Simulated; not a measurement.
Neutral livermorium, configuration [Rn] 5f14 6d10 7s1.5 7p4.5 (fractional occupations, a model configuration).

Calculated with a radial shooting solver on a logarithmic mesh with Libxc functionals: Dirac Kohn-Sham, LDA (Slater exchange, Perdew-Wang correlation), spin-unpolarised, spherical densities, finite nucleus; open shells fill j = l - 1/2 first; Fermi nuclear charge, rms radius 6.12 fm (estimated from 0.836 A^(1/3) + 0.57 fm).

Energy parts (eV):
| part | energy |
|---|---|
| total | -1420804.39 |
| kinetic | 2117750.60 |
| electron-nucleus | -4017763.95 |
| Hartree | 499105.50 |
| exchange-correlation | -19896.54 |

Orbitals (lengths in bohr, moments of r in powers of bohr; <r^-3> diverges for s and p1/2):
orbital  occ.  eigenvalue (eV)      <r^4>  <r^-3>  small-component weight
1s1/2       2        -210829.7  4.961e-08       -                2.25e-01
2s1/2       2        -43619.51  5.772e-06       -                5.62e-02
2p1/2       2        -42703.98  2.900e-06       -                5.73e-02
2p3/2       4        -29400.88  9.983e-06   85070                4.19e-02
3s1/2       2        -11792.55  0.0002105       -                1.98e-02
3p1/2       2        -11303.34  0.0001663       -                2.00e-02
3p3/2       4        -8066.663  0.0004039   23540                1.54e-02
3d3/2       4        -7258.020  0.0002407    4279                1.53e-02
3d5/2       6        -6731.664  0.0002988    2750                1.44e-02
4s1/2       2        -3434.931   0.003939       -                7.80e-03
4p1/2       2        -3185.934   0.003727       -                7.77e-03
4p3/2       4        -2252.458   0.007945    7015                5.98e-03
4d3/2       4        -1856.021   0.007412    1257                5.75e-03
4d5/2       6        -1711.619   0.008826   776.4                5.40e-03
4f5/2       6        -1192.499   0.007002   213.8                5.05e-03
4f7/2       8        -1149.496   0.007591   192.1                4.90e-03
5s1/2       2        -929.5314    0.05536       -                3.03e-03
5p1/2       2        -814.4724    0.05913       -                2.93e-03
5p3/2       4        -538.9284     0.1241    2065                2.20e-03
5d3/2       4        -369.1460     0.1582   338.7                1.95e-03
5d5/2       6        -331.2427     0.1895   204.5                1.81e-03
6s1/2       2        -188.8970     0.8737       -                9.59e-04
6p1/2       2        -144.8354      1.104       -                8.65e-04
5f5/2       6        -128.4678     0.3493   43.87                1.38e-03
5f7/2       8        -119.9213     0.3841   38.75                1.33e-03
6p3/2       4         -81.8243      2.686   445.4                5.76e-04
6d3/2       4         -29.4050      6.935   52.14                3.80e-04
6d5/2       6         -23.7776      9.270   29.63                3.33e-04
7s1/2     1.5         -21.2196      28.14       -                1.83e-04
7p1/2       2         -10.7244      61.47       -                1.27e-04
7p3/2     2.5          -4.2436      276.8   36.70                5.76e-05

The highest occupied level is 7p3/2 at -4.244 eV. Summed over all electrons, <r^2> = 97.25 bohr^2, which gives a Langevin (diamagnetic) susceptibility term of -77 x 10^-6 cm^3/mol. The density falls to 0.001 e/bohr^3 at r = 4.91 bohr. The electron density at the nucleus is 5.027e+07 e/bohr^3.

Time and hardware: the run behind this needed 0.2 s (wall time) on one thread (processor not recorded).
